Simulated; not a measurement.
A set of 12 reactions (silylene extrusion), with CCSD(T)/CBS values in kJ/mol:

| reaction | ΔE |
| --- | --- |
| `[OH][Al]([Cl])[SiH2]Cl` → `[OH][Al]([Cl])[Cl]` + `[SiH2]` | 177.3 |
| `N[Si@H](Cl)[Si@@H](N)O` → `N[SiH](N)Cl` + `O[SiH]` | 174.1 |
| `O[SiH](Cl)[SiH](Cl)Cl` → `O[SiH](Cl)Cl` + `[SiH]Cl` | 178.9 |
| `CN([SiH3])[SiH2]O` → `CN[SiH3]` + `O[SiH]` | 260.5 |
| `CBS[SiH2]C` → `CBS` + `C[SiH]` | 292.7 |
| `N[SiH](O)[SnH3]` → `[NH2][SnH3]` + `O[SiH]` | 275.5 |
| `N=C([SiH3])BO` → `N=CBO` + `[SiH2]` | 213.5 |
| `O[SiH](O)[SiH2]Cl` → `O[SiH2]O` + `[SiH]Cl` | 179.8 |
| `C#C[Si](F)(F)Cl` → `F[Si]Cl` + `C#CF` | 480.9 |
| `C[Si](C)(Cl)Cl` → `CCl` + `C[Si]Cl` | 376.2 |
| `C[Si](C)(S)S` → CH₃SH + `C[Si]S` | 296.4 |
| `B[Si](C)(N)F` → `BN` + `C[Si]F` | 93.3 |

Calculated with an electronic-structure code (gas phase, PBE0-D4/def2-TZVP geometries, no zero-point term in ΔE). CBS: MP2 limit from def2 TZ/QZ plus the TZ coupled-cluster correction, frozen cores. This one scheme is used for every species. DFT in def2-TZVPP. B3LYP here is the variant with VWN-RPA as its local correlation; programs differ in this. def2 core potentials past Kr. For Sn outer-core shells are correlated without core-valence functions, which leaves a few kJ/mol of doubt a bond. One conformer a species, not always the lowest.

Task: Give the mean, mean absolute and largest difference (level minus CCSD(T)/CBS, kJ/mol) for: PBE-D4, PBE0-D4, B3LYP-D4, ωB97X-V, B2PLYP, r2SCAN, PBE0, B3LYP, HF/def2-TZVPP, MP2/def2-TZVPP, SCS-MP2/def2-TZVPP, CCSD(T)/def2-TZVPP, SCS-MP2/def2-QZVPP, CCSD/CBS(def2). (An estimate is asked.)

Result: The calculation gave: 
```
             level   mean  mean absolute  largest
            PBE-D4   -3.5           12.9    -49.2
           PBE0-D4    9.2           13.0    -22.6
          B3LYP-D4   -8.2            8.2    -29.8
           ωB97X-V    7.1            9.4    -14.0
            B2PLYP  -11.4           11.4    -18.7
            r2SCAN   12.2           12.7     18.8
              PBE0   -0.6            8.8    -30.7
             B3LYP  -25.8           25.8    -45.0
     HF/def2-TZVPP  -17.3           17.3    -26.6
    MP2/def2-TZVPP   10.7           10.7     19.0
SCS-MP2/def2-TZVPP   -1.7            3.5     -7.5
CCSD(T)/def2-TZVPP   -7.2            7.2     -9.8
SCS-MP2/def2-QZVPP    2.8            3.7     11.1
    CCSD/CBS(def2)   -2.7            2.9     -5.4
```

The largest T1 diagnostic in the set is 0.016, for `O[SiH]` (customary mark 0.02).

CCSD(T)/CBS is a level of theory with its own doubt, and the functionals carry their triple-zeta basis error, so these figures describe this set and don't rank the functionals.

Wall times of runs on species here (3 to 14 atoms): PBE-D4/def2-TZVPP single point (32 runs), 0.3 to 9.5 s each on 2 to 4 threads, plus one NVIDIA H100 GPU for 3 of the runs; wB97X-V/def2-TZVPP single point (32 runs), 0.7 to 12 s each on 2 to 4 threads, plus one NVIDIA H100 GPU for 3 of the runs; CCSD(T)/def2-QZVPP single point (11 runs), 2.1 s to 3.9 min each on 2 to 4 threads, plus one NVIDIA H100 GPU for 3 of the runs; PBE0-D4/def2-TZVP vibrational analysis (25 runs), 0.9 s to 4.5 min each on 2 to 4 threads. They ran on various AMD EPYC, Arm Neoverse and Intel Xeon processors (where recorded). Some hosts and some GPUs were shared, and the program was a development build.
